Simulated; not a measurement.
C2H8SSi2, SMILES `C[SiH]1[SiH2]CS1`, relaxed with RKS PBE0-D4/def2-TZVP in the Gaussian-basis code of the program from a PBE-D4/def2-SVP geometry. The force threshold is 0.005 eV/Å; the program also tests the step.

The species carries charge 0 and has multiplicity 1.

Start:

```xyz
13

C    -2.129   -0.272   -0.591
Si   -0.813    0.341    0.620
Si    1.283    0.994   -0.193
C     1.810   -0.800    0.257
S     0.456   -1.243    1.467
H    -2.659    0.589   -1.050
H    -1.676   -0.880   -1.399
H    -2.879   -0.896   -0.062
H    -1.484    1.157    1.695
H     1.964    1.976    0.725
H     1.540    1.421   -1.620
H     2.795   -0.890    0.758
H     1.791   -1.497   -0.607
```

```tsv
step	energy (eV)	largest force (eV/Å)	largest move (Å)
1	-28784.7283	0.649	0.000
2	-28784.7835	0.234	0.033
3	-28784.7891	0.075	0.020
4	-28784.7895	0.028	0.009
5	-28784.7896	0.018	0.020
6	-28784.7897	0.005	0.003
```

End:

```xyz
13

C    -2.120   -0.266   -0.584
Si   -0.807    0.332    0.605
Si    1.277    0.980   -0.191
C     1.802   -0.789    0.257
S     0.446   -1.233    1.422
H    -2.647    0.584   -1.027
H    -1.683   -0.860   -1.388
H    -2.853   -0.884   -0.059
H    -1.461    1.132    1.677
H     1.949    1.957    0.709
H     1.532    1.391   -1.603
H     2.760   -0.868    0.773
H     1.805   -1.476   -0.590
```

Hardware: 4 threads of an Intel Xeon 6975P-C on a shared host. Wall time 25 s, peak host memory 0.73 GiB.
